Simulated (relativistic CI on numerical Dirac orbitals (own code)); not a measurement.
**One change at a time: Md60+**

Base calculation: Dirac-Coulomb-Breit CI, KLI orbitals optimised for each configuration, a model potential for QED, unscaled Slater integrals.

CI space (outside the closed core [Ar] 3d10): 4s²4p⁶4d⁵, 4s²4p⁶4d⁴4f, 4s²4p⁵4d⁶, 4s²4p⁵4d⁵4f, 4s4p⁶4d⁶, 4s4p⁶4d⁵4f, 4s²4p⁶4d⁴5s, 4s²4p⁶4d³4f5s, 4s²4p⁶4d⁴5p, 4s²4p⁶4d⁴5d, 4s²4p⁵4d⁵5s, 4s²4p⁶4d⁴5f, 4p⁶4d⁶4f, 4s²4p⁶4d³5s5p, 4s4p⁶4d⁴4f5s, 4s²4p⁶4d⁴5g, 4s²4p⁶4d⁴6s, 4p⁶4d⁷, 4p⁵4d⁸, 4p⁵4d⁷4f, 4s²4p⁶4d³5s², 4s²4p⁶4d²4f5s², 4s²4p⁵4d³4f5s², 4s4p⁶4d³4f5s². Double excitations out of closed p, d and f shells are left out; levels of such configurations are missing from the list, as are those of other unlisted configurations, and high levels can miss mixing partners. These lack a partner that the ground configuration has and come out too high: 4s²4p⁵4d⁵5s.

Variants: (1) P86 correlation estimate; (2) QED terms removed. Shifts of the energy above 4s²4p⁶4d⁵ ²D5/2, in cm⁻¹, for the lowest level and the first level of each name with at least 55 % of one term (blank where a level changes its place among those of its configuration and J or its character, or is not in the variant):

| Level | Base | Δ(1) | Δ(2) |
| --- | --- | --- | --- |
| 4s²4p⁶4d⁵ ²D5/2 | 0 | 0 | 0 |
| 4s²4p⁶4d⁵ ²D3/2 | 918350 | -18 | -1533 |
| 4s²4p⁶4d⁵ ⁴G9/2 | 1462011 | +12 | -3025 |
| 4s²4p⁶4d⁵ ²I13/2 | 1479770 | +19 | -3030 |
| 4s²4p⁶4d⁵ ⁴D1/2 | 1488434 | +1 | -3025 |
| 4s²4p⁶4d⁵ ²G7/2 | 1542077 | +5 | -3020 |
| 4s²4p⁶4d⁵ ⁴F5/2 | 1555888 | -10 | -3028 |
| 4s²4p⁶4d⁵ ²P3/2 | 1709573 | -3 | -3013 |

At this charge energies of transitions that change n are usually good to better than 1 %, and those within a shell (Δn = 0) to a few per cent.

Ionisation energy from the two ground configurations alone: base 3926.41 eV; P86 correlation estimate 3928.67 eV. The NIST ASD value (theoretical) is 3926 eV.

LS names give the leading component of a level, which can be under half, so a name can repeat, a term be missing and a line seem to break the LS rules.

Cost: 3 timed runs behind this took 11 to 12 s of wall time each, on one thread of AMD EPYC 7B13 (Zen 3). The hosts were shared with other jobs, which can slow a run.
